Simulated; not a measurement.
Correlation energies from several functionals, in hartree. Species: Mn [Ar] 3d5 4s2; At67+ [Ar]. Calculated with a radial shooting solver on a logarithmic mesh with Libxc functionals: non-relativistic Kohn-Sham, r2SCAN, spin-polarised, spherical densities, point nucleus; meta-GGA in the generalised Kohn-Sham scheme. Every spin shell is full or empty, so the densities are truly spherical. Functionals are evaluated on that one density, not self-consistently.

functional,Mn,At67+
PW92,-2.0520,-2.4283
VWN5,-2.0620,-2.4353
Chachiyo,-2.0116,-2.4164
PBE,-1.0429,-0.90798
LYP,-1.0837,-0.95901
P86,-1.1918,-1.5225
PW91,-1.1381,-1.0979
AM05,-1.8797,-2.2240
revTPSS,-1.0689,-0.92178
Tao-Mo,-0.98309,-0.85897

Of two timed runs behind this, the shorter took 0.1 s of wall time and the longer 0.17 s, on one thread (processor not recorded).
